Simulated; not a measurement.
Reactions of `O[SiH](Cl)O[SiH2]Cl`.

Isolated molecules relaxed with PBE0-D4/def2-TZVP; ΔE leaves out vibrations. CCSD(T)/CBS is the MP2 limit (def2-TZVPP, def2-QZVPP) plus CCSD(T) − MP2 in def2-TZVPP, frozen cores. This one scheme is used for every species. Open shells (•) are unrestricted, without spin–orbit coupling. Elements past krypton have def2 core potentials. For Ge, Sb outer-core shells are correlated without core-valence functions, which leaves a few kJ/mol of doubt a bond. Scalar relativity is left out up to krypton. Each species was taken in one conformer, which may not be the lowest.

**Question.** Order these by ΔE at CCSD(T)/CBS, lowest first. (Best estimate.)
A. `O[SiH](Cl)O[SiH2]Cl` + `Cl[CH2][GeH3]` → `ClC[SiH2]Cl` + `O[SiH](Cl)[O][GeH3]`
B. `O[SiH](Cl)O[SiH2]Cl` + `[CH3]`• → `O[SiH](Cl)O[SiH]Cl`• + CH₄
C. `O[SiH](Cl)O[SiH2]Cl` + `[CH3][SbH2]` → `Cl[SiH2][SbH2]` + `CO[SiH](O)Cl`
D. `O[SiH](Cl)O[SiH2]Cl` + `[SiH3][NH][GeH3]` → `[SiH3]N[SiH2]Cl` + `O[SiH](Cl)[O][GeH3]`
E. `O[SiH](Cl)O[SiH2]Cl` + `C[Si](F)(F)F` → `F[Si](F)(F)[SiH2]Cl` + `CO[SiH](O)Cl`
F. `O[SiH](Cl)O[SiH2]Cl` + `[GeH3][O]C1CO1` → `O[SiH](Cl)[O][GeH3]` + `Cl[SiH2]OC1CO1`
G. `O[SiH](Cl)O[SiH2]Cl` + `F[Si](F)(Cl)O[SiH2]Cl` → `O[SiH](Cl)O[Si](F)(F)Cl` + `Cl[SiH2]O[SiH2]Cl`

**Answer.** B (-12.5 kcal/mol), F (-0.3 kcal/mol), G (+1.7 kcal/mol), D (+4.1 kcal/mol), A (+15.5 kcal/mol), C (+39.0 kcal/mol), E (+61.4 kcal/mol).

Largest T1 diagnostic: 0.013, for `[CH3][SbH2]`.

Wall-clock times of runs on species here (4 to 11 atoms): PBE0-D4/def2-TZVPP single point (19 runs), 0.25 to 8.5 s each on 2 to 4 threads, plus one NVIDIA H100 GPU for 4 of the runs; PBE0-D4/def2-TZVP vibrational analysis (12 runs), 1.7 s to 4 min each on 2 to 4 threads, plus one NVIDIA H100 GPU for one of the runs. They ran on various AMD EPYC, Arm Neoverse and Intel Xeon processors (where recorded). Some hosts and some GPUs were shared with other jobs. The program was a development build.
